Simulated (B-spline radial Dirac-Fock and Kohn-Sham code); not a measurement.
**X-ray scattering factor of At⁶⁸⁺**

System: the At⁶⁸⁺ ion, configuration [Ne] 3s2 3p5.

Input file task.json (cfg lists n, l and occupation; rrms is the nuclear radius in fm):

```json
{"items": [{
  "Z": 85,
  "q": 68,
  "cfg": [[1, 0, 2], [2, 0, 2], [2, 1, 6], [3, 0, 2], [3, 1, 5]],
  "A": 210,
  "rrms": 5.5391,
  "do": ["scatter"],
  "s": [0.0, 0.05, 0.1, 0.15, 0.2, 0.25, 0.3, 0.35, 0.4, 0.45, 0.5, 0.6, 0.7, 0.8, 0.9, 1.0, 1.1, 1.2, 1.4, 1.6, 1.8, 2.0, 2.5, 3.0, 3.5, 4.0, 5.0, 6.0],
  "pz": [0, 0.1, 0.2, 0.3, 0.4, 0.5, 0.6, 0.8, 1.0, 1.2, 1.4, 1.6, 1.8, 2.0, 2.5, 3.0, 4.0, 5.0, 7.0, 10.0, 15.0, 20.0, 30.0, 40.0, 60.0, 100.0],
  "hv_scatter": [1000, 2000, 5000, 10000, 17479.3, 50000, 100000, 1000000]
}]}
```

Command: `python xray_run.py task.json out`

Model: Dirac-Fock orbitals of the configuration average with a finite nucleus. Program: a radial finite-basis atomic code. f₀ is the Fourier transform of the spherical electron density, S the Waller-Hartree incoherent function, and s = sin θ/λ. The electron scattering factor follows from the Mott-Bethe formula f_e = 0.023934 Å⁻¹·(Z − f₀)/s².

| s (Å⁻¹) | f₀ | S | f_e (Å) |
| --- | --- | --- | --- |
| 0 | 17.000 | 0.000 | – |
| 0.05 | 16.996 | 0.005 | 651.045 |
| 0.1 | 16.983 | 0.019 | 162.791 |
| 0.15 | 16.962 | 0.043 | 72.374 |
| 0.2 | 16.933 | 0.077 | 40.728 |
| 0.25 | 16.896 | 0.120 | 26.080 |
| 0.3 | 16.850 | 0.172 | 18.123 |
| 0.35 | 16.796 | 0.234 | 13.326 |
| 0.4 | 16.735 | 0.303 | 10.212 |
| 0.45 | 16.666 | 0.382 | 8.077 |
| 0.5 | 16.589 | 0.469 | 6.549 |
| 0.6 | 16.413 | 0.665 | 4.560 |
| 0.7 | 16.210 | 0.891 | 3.360 |
| 0.8 | 15.980 | 1.142 | 2.581 |
| 0.9 | 15.726 | 1.415 | 2.047 |
| 1 | 15.451 | 1.707 | 1.665 |
| 1.1 | 15.156 | 2.015 | 1.382 |
| 1.2 | 14.844 | 2.334 | 1.166 |
| 1.4 | 14.180 | 2.996 | 0.865 |
| 1.6 | 13.478 | 3.669 | 0.669 |
| 1.8 | 12.759 | 4.335 | 0.534 |
| 2 | 12.040 | 4.978 | 0.437 |
| 2.5 | 10.339 | 6.440 | 0.286 |
| 3 | 8.894 | 7.662 | 0.202 |
| 3.5 | 7.760 | 8.667 | 0.151 |
| 4 | 6.907 | 9.500 | 0.117 |
| 5 | 5.763 | 10.815 | 0.076 |
| 6 | 4.947 | 11.853 | 0.053 |

f₀ starts at the number of electrons, 17, and has fallen to half at s ≈ 3.17 Å⁻¹. The sum of ⟨r²⟩ over the electrons is 0.2277 bohr². For an ion f_e diverges as s goes to zero, because of the net charge.

Values without a named source are computed, but for edge energies of neutral atoms, which are taken from tables.
